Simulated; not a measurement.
Species: Bk XV. Configuration: [Hg] 5f2 6p1.

Method: non-relativistic Kohn-Sham, TPSS, spin-polarised, spherical densities, point nucleus; open shells are filled with parallel spins first (spin-orbit coupling, left out, can overturn this in heavy ions); meta-GGA in the generalised Kohn-Sham scheme; relativity is left out, which matters for an element this heavy; computed with a radial shooting solver on a logarithmic mesh with Libxc functionals.

Energy parts (Ry):
| part | energy |
|---|---|
| total | -58096.9953 |
| kinetic | 58086.9737 |
| electron-nucleus | -136242.1790 |
| Hartree | 20986.0691 |
| exchange-correlation | -927.8590 |

Orbitals (lengths in bohr, moments of r in powers of bohr; <r^-3> diverges for s and p1/2; r(90%) holds 90 % of the orbital's charge):
orbital  occ.  eigenvalue (Ry)  <r^-3>  r(90%)
1s up       1        -8264.944       -  0.0277
1s down     1        -8264.939       -  0.0277
2s up       1        -1464.644       -  0.0996
2s down     1        -1464.640       -  0.0996
2p up       3        -1419.865   33180  0.0884
2p down     3        -1419.860   33180  0.0884
3s up       1        -389.9202       -   0.235
3s down     1        -389.8791       -   0.235
3p up       3        -367.8377    7601   0.227
3p down     3        -367.7988    7602   0.227
3d up       5        -326.7236    1391   0.203
3d down     5        -326.6940    1391   0.203
4s up       1        -115.1494       -   0.484
4s down     1        -115.1365       -   0.484
4p up       3        -104.7470    2020   0.487
4p down     3        -104.7310    2020   0.487
4d up       5        -85.35872   342.4   0.490
4d down     5        -85.33594   342.4   0.490
4f up       7        -58.42404   91.10   0.483
4f down     7        -58.38608   91.10   0.483
5s up       1        -39.37578       -   0.955
5s down     1        -39.23614       -   0.954
5p up       3        -35.12554   526.9   0.992
5p down     3        -34.97723   528.9   0.990
5d up       5        -27.54420   79.21    1.08
5d down     5        -27.37802   79.62    1.08
5f up       2        -18.22263   15.75    1.30
5f down     0        -18.02892   15.88    1.30
6s up       1        -17.88217       -    1.77
6s down     1        -17.64860       -    1.78
6p up       1        -16.22753   156.5    1.87
6p down     0        -16.00506   154.8    1.88

The highest occupied level is 6p up at -220.79 eV. The configuration is held as typed, so some empty levels lie below it. For comparison, the ionisation energy in NIST's Atomic Spectra Database is 259 eV (theoretical). In exact Kohn-Sham theory the highest level is minus the ionisation energy, but local and semilocal functionals leave it too shallow, through self-interaction and a potential that decays too fast; potentials with the right tail come closer. Summed over all electrons, <r^2> = 22.59 bohr^2, which gives a Langevin (diamagnetic) susceptibility term of -17.9 x 10^-6 cm^3/mol. Virial ratio -V/T = 2.00017. Spin moment in Bohr magnetons: 3. The electron density at the nucleus is 6.603e+05 e/bohr^3. The spin density at the nucleus is -1.421 e/bohr^3 (1s -0.098, 2s -0.108, 3s -0.656, 4s 0.294, 5s -1.772, 6s 0.918).

Timing: the run behind this needed 0.31 s on one thread (processor not recorded).
